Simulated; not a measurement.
Cost and result up the ladder for Si(amdMe)2 (C8H18N4Si) (31 atoms). The state is a singlet with charge 0. Geometry: PBE-D4/def2-SVP.

```xyz
31

Si   -0.0856   -1.0863    0.5118
N     1.5602   -0.0510    1.3374
C     2.2939    0.0670    2.5687
C     2.1134   -0.0633    0.1298
C     3.5510    0.2094   -0.2096
N     1.1926   -0.4860   -0.7585
C     1.3625   -0.5901   -2.1806
H     3.1510   -0.6421    2.6589
H     1.6135   -0.1441    3.4186
H     2.6995    1.0944    2.7257
H     4.1112   -0.7438   -0.3291
H     4.0495    0.8017    0.5802
H     3.6346    0.7581   -1.1685
H     0.4322   -0.9991   -2.6182
H     2.2021   -1.2617   -2.4773
H     1.5417    0.3995   -2.6621
N    -1.6316   -0.8573   -0.9093
C    -2.4158   -1.6311   -1.8336
C    -2.1079    0.1320   -0.1618
C    -3.4758    0.7474   -0.2411
N    -1.1970    0.4295    0.7855
C    -1.2940    1.4743    1.7659
H    -3.3726   -2.0179   -1.4087
H    -1.8289   -2.5150   -2.1564
H    -2.6736   -1.0588   -2.7561
H    -4.1488    0.3022    0.5243
H    -3.9360    0.5879   -1.2340
H    -3.4328    1.8365   -0.0425
H    -0.3952    1.4378    2.4103
H    -2.1891    1.3807    2.4247
H    -1.3241    2.4892    1.3055
```

The program on 2 threads of AMD EPYC 7R13 on a shared host and a share (18 GiB) of an NVIDIA H100 80GB HBM3. Times are rough, and most runs start from the orbitals of an earlier one. PBE0-D4/def2-TZVP serves as the yardstick here, not as an exact answer. Differences are given only for rows in sets of like size (and for xTB, whose basis is part of the method), since another set adds its own error. Binding counts from free atoms at the same level (Si triplet, N quartet, C triplet, H doublet; other spins of the atoms weren't run), without zero-point energy or a counterpoise term.

B3LYP takes the VWN-RPA correlation. Correlated methods freeze 17 core orbitals. The rows differ in basis, and correlated rows in double-zeta sets carry the largest basis error. Single mean-field runs in def2-TZVP are fitted with def2-universal-jkfit.

Correlated methods converge slowly with the basis, most of all in double-zeta sets.

| level | functions | wall time | binding energy per atom (eV) | difference from PBE0-D4/def2-TZVP (eV) |
| --- | --- | --- | --- | --- |
| HF/6-31G | 157 | 4.3 s | 2.72 | – |
| PBE-D4/def2-SVP | 276 | 4.9 s | 4.35 | – |
| r2SCAN-D4/def2-TZVP | 517 | 5.5 s | 4.17 | -0.04 |
| BLYP-D4/def2-TZVP (with forces) | 517 | 6 s | 4.19 | -0.01 |
| PBE0-D4/def2-TZVP | 517 | 6.5 s | 4.21 | 0.00 |
| PBE-D4/def2-TZVP (with forces) | 517 | 6.5 s | 4.30 | 0.09 |
| PBE0-D4/def2-SVP | 276 | 7 s | 4.26 | – |
| B3LYP-D4/def2-TZVP | 517 | 8.5 s | 4.18 | -0.02 |
| B3LYP-D4/6-31G | 157 | 9.5 s | 4.05 | – |
| MP2/def2-TZVP | 517 | 9.5 s | 4.07 | -0.14 |
| CCSD(T)/def2-SVP | 276 | 32 s | 3.97 | – |
